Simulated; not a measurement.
Cr III, 22 electrons, occupied as [Ar] 3d3 4d1 (not the ground configuration).

All-electron calculation, Dirac Kohn-Sham, PBEsol, spin-unpolarised, spherical densities, finite nucleus; open shells fill j = l - 1/2 first; Fermi nuclear charge, rms radius 3.6452 fm. Program: a radial shooting solver on a logarithmic mesh with Libxc functionals.

Energy parts (eV):
| part | energy |
|---|---|
| total | -28515.930 |
| kinetic | 28849.893 |
| electron-nucleus | -67465.873 |
| Hartree | 11368.244 |
| exchange-correlation | -1268.194 |

Orbitals (lengths in bohr, moments of r in powers of bohr; r(max) is where P^2 peaks; r(90%) holds 90 % of the orbital's charge):
\begin{tabular}{lrrrrrr}
orbital & occ. & eigenvalue (eV) & r(90%) & <r^4> & <r^2> & r(max) \\ \hline
1s1/2 & 2 & -5905.226 & 0.114 & 0.00007612 & 0.005440 & 0.04163 \\
2s1/2 & 2 & -699.0125 & 0.455 & 0.01813 & 0.1017 & 0.2438 \\
2p1/2 & 2 & -598.6566 & 0.424 & 0.01383 & 0.08212 & 0.1962 \\
2p3/2 & 4 & -590.0283 & 0.428 & 0.01436 & 0.08381 & 0.1985 \\
3s1/2 & 2 & -105.0660 & 1.33 & 1.330 & 0.9110 & 0.7735 \\
3p1/2 & 2 & -76.9539 & 1.43 & 1.800 & 1.025 & 0.7871 \\
3p3/2 & 4 & -75.8851 & 1.45 & 1.862 & 1.043 & 0.7938 \\
3d3/2 & 3 & -31.8774 & 1.86 & 5.429 & 1.560 & 0.7929 \\
3d5/2 & 0 & -31.7682 & 1.87 & 5.487 & 1.569 & 0.7950 \\
4s1/2 & 0 & -22.5691 & 3.74 & 82.21 & 7.353 & 2.228 \\
4p1/2 & 0 & -16.9119 & 4.41 & 156.9 & 10.13 & 2.598 \\
4p3/2 & 0 & -16.8002 & 4.43 & 160.7 & 10.26 & 2.620 \\
4d3/2 & 1 & -9.6996 & 6.18 & 613.1 & 20.21 & 3.838 \\
4d5/2 & 0 & -9.6900 & 6.18 & 615.4 & 20.26 & 3.842 \\
4f5/2 & 0 & -5.5040 & 8.50 & 2175 & 37.96 & 5.077 \\
4f7/2 & 0 & -5.5039 & 8.50 & 2175 & 37.96 & 5.077 \\
\end{tabular}

The highest occupied level is 4d3/2 at -9.700 eV. The configuration is held as typed, so some empty levels lie below it. The electron density at the nucleus is 1.141e+04 e/bohr^3. The density falls to 0.001 e/bohr^3 at r = 4.55 bohr.

Cost: the run behind this took 0.1 s of wall time on one thread (processor not recorded).
